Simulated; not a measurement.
Fl80+, configuration [Ar] 3d10 4s2 4p4 (not the ground configuration). Calculated with a radial shooting solver on a logarithmic mesh with Libxc functionals: scalar-relativistic Kohn-Sham, PBE, spin-polarised, spherical densities, finite nucleus; open shells are filled with parallel spins first (spin-orbit coupling, left out, can overturn this in heavy ions); Fermi nuclear charge, rms radius 6.1 fm (estimated from 0.836 A^(1/3) + 0.57 fm).

Radial electron density D(r) = 4 pi r^2 rho(r):

r (bohr),D(r) (e/bohr),spin D(r)
0.001429,103.5,0.00431
0.001598,112.9,0.00656
0.001802,123.2,0.0100
0.002031,133.5,0.0149
0.002272,143.0,0.0214
0.002562,152.8,0.0311
0.002888,161.8,0.0448
0.00323,169.1,0.0624
0.003642,175.5,0.0883
0.004107,180.1,0.124
0.004593,182.4,0.169
0.005179,182.6,0.233
0.005839,180.3,0.319
0.006531,176.3,0.423
0.007364,170.3,0.566
0.008303,163.3,0.746
0.009287,157.1,0.953
0.01047,151.9,1.22
0.01181,149.8,1.52
0.01321,151.7,1.83
0.01489,158.8,2.16
0.01679,171.1,2.47
0.01878,186.4,2.68
0.02117,204.5,2.77
0.02387,221.2,2.66
0.0267,232.0,2.35
0.0301,235.5,1.80
0.03394,229.0,1.10
0.03796,215.2,0.457
0.0428,196.0,0.0261
0.04826,178.7,0.116
0.05398,170.2,0.819
0.06086,172.8,2.18
0.06862,185.8,3.78
0.07676,201.0,4.91
0.08654,210.6,5.07
0.09758,204.5,3.86
0.1091,182.6,1.94
0.1231,147.1,0.224
0.1387,110.0,0.320
0.1552,82.80,2.69
0.175,64.83,6.96
0.1973,54.78,11.0
0.2207,46.75,12.7
0.2488,35.85,11.6
0.2805,23.34,8.34
0.3138,13.03,4.95
0.3538,5.599,2.23
0.3989,1.871,0.775
0.4461,0.5232,0.224
0.503,0.09927,0.0437
0.5672,0.01340,0.00604
0.6344,0.001469,0.000674

D(r) has 3 maxima, at r = 0.00494, 0.0296, 0.0886 bohr, and minima at 0.0118, 0.0557 bohr, inside which lie 1.77, 10.49 electrons.

Timing: the calculation behind this took 0.41 s of wall time on one thread of Intel Xeon Platinum 8259CL. The host was shared, so the time is rough.
